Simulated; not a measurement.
Reaction (cleavage of the Si–Si bond): `F[SiH2][SiH](F)F` + `C=C=N` → `C=C=N[SiH](F)F` + `F[SiH3]`

Isolated molecules relaxed with PBE0-D4/def2-TZVP; ΔE leaves out vibrations. CBS: MP2 limit from def2 TZ/QZ plus the TZ coupled-cluster correction, frozen cores. This one scheme is used for every species. Functionals use def2-TZVPP. Each species was taken in one conformer, which may not be the lowest.

`F[SiH2][SiH](F)F`:

```xyz
8

F     1.841   -1.336   -0.178
Si    0.844   -0.449    0.713
Si   -0.798    0.472   -0.701
F    -1.735   -0.684   -1.265
F    -1.710    1.433    0.184
H     1.634    0.629    1.360
H     0.233   -1.319    1.748
H    -0.309    1.254   -1.860
```

`C=C=N`:

```xyz
6

C     0.584   -0.654    0.417
C    -0.231    0.125   -0.243
N    -1.006    0.761   -0.932
H     1.637   -0.670    0.174
H     0.211   -1.278    1.218
H    -1.194    1.716   -0.634
```

`C=C=N[SiH](F)F`:

Cartesian coordinates in Å:
```
C 2.171 -0.242 0.386
C 1.000 0.111 -0.069
N -0.058 0.474 -0.529
Si -1.720 0.207 -0.268
F -1.991 -0.940 0.788
F -2.339 -0.269 -1.639
H 2.684 -1.091 -0.044
H 2.624 0.307 1.199
H -2.370 1.443 0.177
```

`F[SiH3]`:

Z-matrix (Å, degrees):
```
Si
F 1 1.600
H 1 1.482 2 108.3
H 1 1.482 2 108.3 3 -120.0
H 1 1.482 2 108.3 3 120.0
```

CCSD(T)/CBS gives -104.1 kJ/mol.

Task: Another level gave -94.9 kJ/mol. Which?
A. CAM-B3LYP-D4/def2-TZVPP
B. LC-ωPBE/def2-TZVPP
C. BHLYP/def2-TZVPP
D. revPBE/def2-TZVPP

Result: B. LC-ωPBE -94.9, CAM-B3LYP-D4 -105.9, revPBE -78.0, BHLYP -111.7 kJ/mol.

Task: What do rigid-rotor, harmonic-oscillator terms from PBE0-D4/def2-TZVP frequencies (298.15 K, 1 bar) make of the CCSD(T)/CBS value? (Best estimate.)

Result: Computed: ΔZPE = -4.2 kJ/mol, ΔH = -109.0 kJ/mol, ΔS = -12 J/(mol·K), ΔG = -105.3 kJ/mol. Modes under 50 cm⁻¹ make the entropy rough.

Largest T1 diagnostic among the species: 0.015.

From r2SCAN to r2SCAN0 (25 % exact exchange), in def2-TZVPP and without D4, ΔE moves by −5.0 kJ/mol. Leaving LDA and LC-ωPBE aside and taking each functional with its dispersion term where it has one, the values, not all of them listed here, spread over 30.0 kJ/mol, from BHLYP-D4 to PBE-D4. LDA lies −7.8 kJ/mol from PBE without D4.

Wall-clock times of runs on species here (5 to 9 atoms): PBE-D4/def2-TZVPP single point (4 runs), 0.6 to 2.4 s each; PBE0-D4/def2-TZVPP single point (4 runs), 0.55 to 2.7 s each; CAM-B3LYP-D4/def2-TZVPP single point (4 runs), 0.65 to 2 s each; B3LYP-D4/def2-TZVPP single point (4 runs), 0.75 to 4 s each; PBE0-D4/def2-TZVP relaxation (4 runs), 2.8 to 43 s each; PBE0-D4/def2-TZVP vibrational analysis (4 runs), 7.5 to 80 s each. They ran on 2 to 4 threads of various AMD EPYC and Arm Neoverse processors (where recorded). Some hosts were shared, and the program was a development build.
